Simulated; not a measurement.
[closo-1-CB4 (H on C)]- (CH5B4⁻). Total charge -1; singlet. Geometry PBE-D4/def2-SVPD, basis def2-TZVPD.

```tsv
atom	x (Å)	y (Å)	z (Å)
B1	0.975	0.362	-0.172
B2	-0.639	-0.200	-0.814
C3	-0.389	1.105	0.012
B4	0.429	-1.218	-0.014
B5	-0.351	-0.118	0.987
H6	2.075	0.846	-0.370
H7	-1.400	-0.363	-1.751
H8	-0.753	2.136	0.024
H9	0.833	-2.362	-0.027
H10	-0.779	-0.188	2.125
```

| run | HOMO (eV) | LUMO (eV) |
| --- | --- | --- |
| A | -1.28 | 3.46 |
| B | -2.35 | 3.85 |
| C | -0.69 | 3.33 |
| D | -3.68 | 4.45 |
| E | -0.51 | 3.29 |
| F | -0.63 | 3.85 |

B3LYP takes the VWN-RPA correlation.

Problem. The runs used B3LYP, BHLYP, HF, LDA (SPW92), PBE, r2SCAN. Estimate which is which.

Solution. A B3LYP (20 % exact exchange); B BHLYP (50 % exact exchange); C LDA (SPW92) (0 % exact exchange); D HF (100 % exact exchange); E PBE (0 % exact exchange); F r2SCAN (0 % exact exchange). Exact exchange lowers occupied and raises empty levels; among semilocal functionals meta-GGAs tend to open the gap a little, and such runs are hard to tell apart. The gap grows from 3.79 eV (PBE) to 8.13 eV (HF).

Timing: 6 timed runs behind this (inputs of 10 atoms) took 1.3 to 4.2 s of wall time each (median 2.6 s), on 4 threads of Arm Neoverse V1. For example: PBE-D4/def2-TZVPD single point, 2.2 s. Launch command: `dft run in.yaml --threads 4 --pin off --events-out ev --progress --plain --max-ram 3916MiB`. The hosts were shared, and the program was a development build.
